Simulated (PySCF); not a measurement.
System: fluoride with 2 HF, H₂F₃, net charge -1, singlet state. It need not be the lowest isomer of its formula. SMILES: F.F.[F-]
Coordinates optimised at B3LYP-D3(BJ)/def2-TZVP (unnamed code):
```xyz
5

F      0.0970    -0.2137    -0.6592
F      1.9022    -0.5128     0.8275
H      1.1183    -0.3785     0.1986
F     -2.0018     0.7322    -0.1507
H     -1.0951     0.3274    -0.3560
```
Charge -1, spin multiplicity 1.

Dispersion corrections to the total energy (kcal/mol) from the dftd3 and dftd4 libraries through PySCF: D3(BJ) without and D4 with the three-body term, each with the damping fitted for the functional named.

| functional | D3(BJ) | D4 |
|---|---|---|
| TPSS | … | -0.86 |
| TPSSh | -0.65 | -0.79 |
| PBE0 | -0.49 | … |
| BHLYP | -0.69 | -0.62 |
| HF | -5.18 | … |
| LC-wPBE | -0.50 | -0.69 |
| CAM-B3LYP | -0.40 | -0.52 |

Problem. Complete the blanks.

Solution. 
- TPSS, D3(BJ): -0.73
- PBE0, D4: -0.53
- HF, D4: -2.59
